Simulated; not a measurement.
One change: `C[N](C)[Zr]([F])([F])[I]` becomes `C[Se][Zr]([F])([F])[N](C)C`.

PBE0-D4/def2-TZVP geometries, multiplicity 1. Each molecule was computed in one conformer, which needn't be the lowest.

Elements past krypton have def2 core potentials. Outer-core shells of I, Se, Zr are correlated without core-valence functions. Scalar relativity is left out up to krypton. Spin–orbit coupling is left out.

| property | `C[N](C)[Zr]([F])([F])[I]` |
| --- | --- |
| vertical ionisation energy (CCSD(T)/def2-TZVPP) / eV | 9.05 |
| HOMO–LUMO gap (ωB97M-V/def2-TZVPP) / eV | 9.93 |
| size of the dipole moment (ωB97M-V/def2-TZVPP) / D | 3.41 |
| HOMO–LUMO gap (PBE0/def2-TZVPP) / eV | 5.78 |
| size of the dipole moment (PBE/def2-TZVPP) / D | 3.43 |
| HOMO energy (PBE0/def2-TZVPP) / eV | -7.15 |

Question: What does the change do to each property? (Estimate.)

Answer: The calculation gave: 
| property | `C[Se][Zr]([F])([F])[N](C)C` | shift |
| --- | --- | --- |
| vertical ionisation energy (CCSD(T)/def2-TZVPP) / eV | 8.43 | -0.62 |
| HOMO–LUMO gap (ωB97M-V/def2-TZVPP) / eV | 9.15 | -0.78 |
| size of the dipole moment (ωB97M-V/def2-TZVPP) / D | 3.96 | 0.55 |
| HOMO–LUMO gap (PBE0/def2-TZVPP) / eV | 5.22 | -0.56 |
| size of the dipole moment (PBE/def2-TZVPP) / D | 4.01 | 0.58 |
| HOMO energy (PBE0/def2-TZVPP) / eV | -6.52 | 0.63 |

With PBE0 the HOMO rises by 0.63 eV and the LUMO rises by 0.07 eV, so the gap narrows by about 0.56 eV. PBE moves the HOMO by 0.55 eV and ωB97M-V by 0.67 eV. Dipoles are sizes alone; their direction can turn.

Positive LUMOs are unbound, so they and the gaps depend on the basis.

Wall times of runs on species here (13 to 17 atoms): PBE0-D4/def2-TZVPP single point (2 runs), 2.5 to 6.5 s each on one NVIDIA H100 GPU, with 2 to 4 threads; PBE0-D4/def2-TZVP vibrational analysis, 3.8 min on one NVIDIA H100 GPU, with 2 threads. The processor was AMD EPYC 7R13. The hosts and some GPUs were shared with other jobs. The program was a development build.
